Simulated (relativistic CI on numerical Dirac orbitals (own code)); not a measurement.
# One change at a time: Cm⁸⁵⁺

Base calculation: Dirac-Coulomb-Breit CI, orbitals from a KLI potential per configuration, model QED (radiative potential, 1s self-energy scaled to tabulated hydrogen-like ionisation energies), unscaled Slater integrals.

CI space (outside the closed core [Ne]): 3s, 3p, 3d, 4s, 4p, 4d, 4f, 5s, 5p, 5d, 5f, 5g, 6s, 6p, 6d. Levels of other configurations are missing.

Variants: (1) P86 correlation estimate; (2) non-relativistic limit; (3) one mean potential for all configurations. Shifts of the energy above 3s 2S_1/2, in eV, for the lowest level and the first level of each name with at least 55 % of one term (blank where a level changes its place among those of its configuration and J or its character, or is not in the variant):

```tsv
Level	Base	Δ(1)	Δ(2)	Δ(3)
3s 2S_1/2	0.00	0.00	0.00	0.00
3p 2P°_1/2	246.40	+0.03	-70.92	+0.27
3p 2P°_3/2	1585.09	+0.03	-1409.61	+0.27
3d 2D_3/2	1842.67	-0.11	-1429.20	-0.14
3d 2D_5/2	2121.71	-0.11	-1708.24	-0.15
4s 2S_1/2	6246.28	+0.20	-1018.71	-0.64
4p 2P°_1/2	6346.67	+0.24	-1044.69	-0.50
4p 2P°_3/2	6894.44	+0.24	-1592.45	-0.52
4d 2D_3/2	6991.87	+0.29	-1598.05	-0.70
4d 2D_5/2	7112.41	+0.29	-1718.59	-0.70
4f 2F°_5/2	7160.00	+0.59	-1710.54	-0.99
4f 2F°_7/2	7213.37	+0.59	-1763.90	-0.98
5s 2S_1/2	9000.57	+0.53	-1395.26	-0.80
5p 2P°_1/2	9050.42	+0.55	-1407.09	-0.70
```

At this charge energies of transitions that change n are usually good to better than 1 %, and those within a shell (Δn = 0) to a few per cent.

Ionisation energy from the two ground configurations alone: base 13546.2 eV. The NIST ASD value (theoretical) is 13550 eV.

Cost: 4 timed runs behind this took 0.17 to 0.4 s of wall time each, on one thread (processor not recorded).
